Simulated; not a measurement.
The first iterations of a band of CH3BClFO (8 atoms, charge 0, multiplicity 1).

These are results of RKS PBE0/cc-pVDZ, not measurements.

```json
{"movable images": "9", "climbing image": "yes", "spring": "5.0 eV/Å²", "optimiser": "quadratic models (default)", "start path": "through a guess of the saddle point", "force threshold": "0.05 eV/Å", "iteration limit": "28", "end points": "relaxed"}
```

Initial state:

```xyz
8
Properties=species:S:1:pos:R:3
B -0.347 1.332 0.178
O 0.553 0.327 0.358
C 0.262 -0.959 -0.037
F 0.518 -1.780 0.993
Cl 1.308 -1.413 -1.411
H -1.419 1.092 -0.327
H -0.001 2.420 0.552
H -0.782 -1.076 -0.362
```

Final state:

```xyz
8
Properties=species:S:1:pos:R:3
B -0.347 1.332 0.178
O 0.556 0.329 0.349
C 0.263 -0.958 -0.038
F 0.520 -1.774 0.996
Cl 1.304 -1.422 -1.412
H 0.003 2.422 0.543
H -1.425 1.091 -0.312
H -0.782 -1.077 -0.359
```

| iteration | highest image above the first end (eV) | largest band force component (eV/Å) |
| --- | --- | --- |
| 1 | 22.122 | 77.022 |
| 2 | 12.521 | 36.692 |
| 3 | 5.426 | 12.579 |
| 4 | 3.014 | 6.606 |
| 5 | 1.474 | 3.122 |

Problem. Does the band converge within its limit, and where does its top end?

Solution. It converged. It ended after 15 iterations with the highest image 0.577 eV above the first end. A vibrational analysis at the climbing image gives one clearly imaginary mode, 426i cm⁻¹: a first-order saddle point.

Run time: 11 min on 1 thread of Intel(R) Xeon(R) Platinum 8488C (Sapphire Rapids), on a shared host, peak memory 0.2 GiB.
